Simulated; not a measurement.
Compare A (`C/C=C/C(=O)OC`) with its isomer B (`CC1CCC(=O)O1`).

Gas-phase electronic energies from the program, PBE0-D4/def2-TZVP geometries. CBS: MP2 limit from def2 TZ/QZ plus the TZ coupled-cluster correction, frozen cores. DFT in def2-TZVPP. B3LYP here is the variant with VWN-RPA as its local correlation; programs differ in this. One conformer a species, not always the lowest.

Q: Which is lower in electronic energy at CCSD(T)/CBS, and by how much? (An estimate is asked.)

A: Computed: B, by 17.5 kcal/mol.

Q: Give E(B) − E(A) in kcal/mol with CCSD(T)/def2-SVP, B3LYP-D4, LDA (SPW92), MP2/def2-TZVPP, B3LYP, ωB97M-V, r2SCAN-D4. (Estimate.)

A: the program gave: CCSD(T)/def2-SVP -17.0, B3LYP-D4 -13.6, LDA (SPW92) -21.9, MP2/def2-TZVPP -19.4, B3LYP -11.9, ωB97M-V -18.3, r2SCAN-D4 -17.0. None reverses the order clearly.

Q: Does the order hold for the free energy at 298.15 K (harmonic terms from PBE0-D4)? (Estimate.)

A: The calculation gave: Yes: G(B) − G(A) = -14.2 kcal/mol, for one conformer each.

Largest T1 diagnostic: 0.014.

From PBE to PBE0 (25 % exact exchange), in def2-TZVPP and without D4, E(B) − E(A) moves by −3.0 kcal/mol. In def2-TZVPP, CCSD(T) changes the Hartree–Fock value by −4.6 kcal/mol (the triples alone add +0.3 kcal/mol) and MP2 changes it by −6.4 kcal/mol.

Wall times of runs on species here (15 atoms): PBE0-D4/def2-TZVPP single point (2 runs), 2.9 to 5.5 s each on 2 to 8 threads, plus one NVIDIA H100 GPU for one of the runs; CCSD(T)/def2-TZVPP single point (2 runs), 18 s to 8.8 min each on 2 to 8 threads, plus one NVIDIA H100 GPU for one of the runs. They ran on AMD EPYC 7R13 or Arm Neoverse V1. The hosts and some GPUs were shared, and the program was a development build.
